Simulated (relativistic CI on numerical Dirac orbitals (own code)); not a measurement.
# Pu³⁸⁺: computed level list

Calculated at this level of theory: Dirac-Coulomb-Breit CI, separate exchange-only KLI orbitals for each configuration, model QED (radiative potential, 1s self-energy scaled to tabulated hydrogen-like ionisation energies), unscaled Slater integrals (own radial code, finite nucleus).

CI space (outside the closed core [Ar] 3d10): 4s2.4p6.4d10.4f10, 4s2.4p6.4d9.4f11, 4s2.4p6.4d10.4f9.5s, 4s2.4p6.4d8.4f12, 4s2.4p6.4d10.4f8.5s2, 4s2.4p6.4d10.4f9.5p, 4s2.4p5.4d10.4f11, 4s2.4p6.4d10.4f8.5s.5p, 4s2.4p6.4d9.4f10.5s, 4s.4p6.4d10.4f11, 4s2.4p4.4d10.4f12, 4s2.4p6.4d10.4f9.6s, 4p6.4d10.4f12, 4s.4p6.4d9.4f12, 4s.4p5.4d10.4f12, 4p6.4d10.4f11.5s. Levels of other configurations are missing.

| No. | Configuration | Term | J | E (eV) | % | Landé g | jj configuration (%) |
| --- | --- | --- | --- | --- | --- | --- | --- |
| 41 | 4s2.4p6.4d10.4f10 | 3I | 7 | 33.1191 | 46 | 1.050 | 4f5/2^4 4f7/2^6 (78) |
| 42 | 4s2.4p6.4d10.4f10 | 3G | 3 | 33.7382 | 35 | 1.018 | 4f5/2^4 4f7/2^6 (83) |
| 43 | 4s2.4p6.4d10.4f10 | 3P | 1 | 34.2965 | 43 | 1.056 | 4f5/2^4 4f7/2^6 (81) |
| 44 | 4s2.4p6.4d10.4f10 | 5S | 2 | 34.5574 | 28 | 1.216 | 4f5/2^4 4f7/2^6 (92) |
| 45 | 4s2.4p6.4d10.4f10 | 5G | 4 | 34.7250 | 51 | 1.182 | 4f5/2^4 4f7/2^6 (91) |
| 46 | 4s2.4p6.4d10.4f10 | 3P | 0 | 35.4001 | 79 |  | 4f5/2^4 4f7/2^6 (84) |
| 47 | 4s2.4p6.4d10.4f10 | 3G | 4 | 35.4741 | 31 | 1.155 | 4f5/2^4 4f7/2^6 (87) |
| 48 | 4s2.4p6.4d10.4f10 | 3M | 9 | 35.4892 | 81 | 1.024 | 4f5/2^4 4f7/2^6 (100) |
| 49 | 4s2.4p6.4d10.4f10 | 3K | 6 | 35.9423 | 51 | 0.989 | 4f5/2^4 4f7/2^6 (81) |
| 50 | 4s2.4p6.4d10.4f10 | 3F | 2 | 37.4373 | 35 | 0.896 | 4f5/2^4 4f7/2^6 (84) |
| 51 | 4s2.4p6.4d10.4f10 | 5D | 3 | 37.5685 | 44 | 1.225 | 4f5/2^4 4f7/2^6 (92) |
| 52 | 4s2.4p6.4d10.4f10 | 1L | 8 | 37.9769 | 41 | 1.043 | 4f5/2^4 4f7/2^6 (83) |
| 53 | 4s2.4p6.4d10.4f10 | 3I | 5 | 38.1046 | 43 | 0.987 | 4f5/2^4 4f7/2^6 (88) |
| 54 | 4s2.4p6.4d10.4f10 | 3K | 7 | 38.1435 | 46 | 0.980 | 4f5/2^4 4f7/2^6 (81) |
| 55 | 4s2.4p6.4d10.4f10 | 3G | 4 | 38.6070 | 43 | 1.061 | 4f5/2^5 4f7/2^5 (60) |
| 56 | 4s2.4p6.4d10.4f10 | 3I | 6 | 38.9880 | 63 | 1.054 | 4f5/2^4 4f7/2^6 (50) |
| 57 | 4s2.4p6.4d10.4f10 | 3G | 3 | 39.9988 | 39 | 0.989 | 4f5/2^5 4f7/2^5 (72) |
| 58 | 4s2.4p6.4d10.4f10 | 1I | 6 | 40.4122 | 50 | 1.023 | 4f5/2^4 4f7/2^6 (56) |
| 59 | 4s2.4p6.4d10.4f10 | 3H | 5 | 40.5827 | 43 | 1.065 | 4f5/2^4 4f7/2^6 (76) |
| 60 | 4s2.4p6.4d10.4f10 | 3F | 4 | 40.9587 | 34 | 1.033 | 4f5/2^4 4f7/2^6 (81) |
| 61 | 4s2.4p6.4d10.4f10 | 5D | 2 | 41.1684 | 41 | 1.258 | 4f5/2^4 4f7/2^6 (59) |
| 62 | 4s2.4p6.4d10.4f10 | 3P | 2 | 41.8833 | 26 | 1.128 | 4f5/2^4 4f7/2^6 (55) |
| 63 | 4s2.4p6.4d10.4f10 | 1N | 10 | 41.9566 | 87 | 1.007 | 4f5/2^4 4f7/2^6 (96) |
| 64 | 4s2.4p6.4d10.4f10 | 3F | 3 | 42.5681 | 54 | 0.985 | 4f5/2^4 4f7/2^6 (68) |
| 65 | 4s2.4p6.4d10.4f10 | 3D | 1 | 43.4072 | 57 | 0.919 | 4f5/2^5 4f7/2^5 (86) |
| 66 | 4s2.4p6.4d10.4f10 | 1L | 8 | 43.5044 | 44 | 1.008 | 4f5/2^4 4f7/2^6 (85) |
| 67 | 4s2.4p6.4d10.4f10 | 3H | 5 | 43.5897 | 47 | 1.039 | 4f5/2^5 4f7/2^5 (55) |
| 68 | 4s2.4p6.4d10.4f10 | 3K | 6 | 43.6916 | 52 | 1.001 | 4f5/2^4 4f7/2^6 (94) |
| 69 | 4s2.4p6.4d10.4f10 | 3H | 4 | 44.0860 | 43 | 0.928 | 4f5/2^4 4f7/2^6 (91) |
| 70 | 4s2.4p6.4d10.4f10 | 3P | 0 | 44.6819 | 71 |  | 4f5/2^4 4f7/2^6 (41) |
| 71 | 4s2.4p6.4d10.4f10 | 3G | 5 | 45.5253 | 45 | 1.095 | 4f5/2^3 4f7/2^7 (40) |
| 72 | 4s2.4p6.4d10.4f10 | 3I | 7 | 46.4567 | 69 | 1.094 | 4f5/2^4 4f7/2^6 (95) |
| 73 | 4s2.4p6.4d10.4f10 | 3D | 1 | 46.6998 | 44 | 0.534 | 4f5/2^3 4f7/2^7 (90) |
| 74 | 4s2.4p6.4d10.4f10 | 1H | 5 | 46.7707 | 48 | 1.037 | 4f5/2^4 4f7/2^6 (49) |
| 75 | 4s2.4p6.4d10.4f10 | 3F | 4 | 46.9284 | 26 | 1.014 | 4f5/2^3 4f7/2^7 (75) |
| 76 | 4s2.4p6.4d10.4f10 | 1S | 0 | 47.4469 | 46 |  | 4f5/2^4 4f7/2^6 (69) |
| 77 | 4s2.4p6.4d10.4f10 | 1F | 3 | 47.5770 | 61 | 1.006 | 4f5/2^4 4f7/2^6 (81) |
| 78 | 4s2.4p6.4d10.4f10 | 1D | 2 | 47.6776 | 35 | 0.853 | 4f5/2^3 4f7/2^7 (54) |
| 79 | 4s2.4p6.4d10.4f10 | 3I | 5 | 48.6443 | 63 | 0.922 | 4f5/2^4 4f7/2^6 (88) |
| 80 | 4s2.4p6.4d10.4f10 | 1I | 6 | 48.9156 | 49 | 1.019 | 4f5/2^4 4f7/2^6 (50) |
| 81 | 4s2.4p6.4d10.4f10 | 3G | 3 | 49.4148 | 46 | 0.927 | 4f5/2^3 4f7/2^7 (87) |
| 82 | 4s2.4p6.4d10.4f10 | 3F | 3 | 50.0726 | 42 | 1.006 | 4f5/2^3 4f7/2^7 (57) |
| 83 | 4s2.4p6.4d10.4f10 | 1D | 2 | 50.3574 | 29 | 1.058 | 4f5/2^3 4f7/2^7 (59) |
| 84 | 4s2.4p6.4d10.4f10 | 3K | 7 | 50.8890 | 35 | 0.985 | 4f5/2^3 4f7/2^7 (87) |
| 85 | 4s2.4p6.4d10.4f10 | 1L | 8 | 50.9976 | 45 | 0.983 | 4f5/2^3 4f7/2^7 (83) |

Energies count from the lowest computed level. Filled j subshells are mostly left out of the jj labels.

The mean weight of the leading LS term, summed over parents, in these 45 levels is 47 %, and that of the leading jj configuration (from the same eigenvectors) 75 %, so the LS labels are nominal.

At this charge energies of transitions that change n are usually good to better than 1 %, and those within a shell (Δn = 0) to a few per cent. Terms inside the open d or f shell come out too wide with unscaled integrals, by 10 to 20 % near the neutral atom and by less at high charge.

LS names give the leading component of a level, which can be under half, so a name can repeat, a term be missing and a line seem to break the LS rules.

Time and hardware: the run behind this needed 12 s on one thread (processor not recorded).
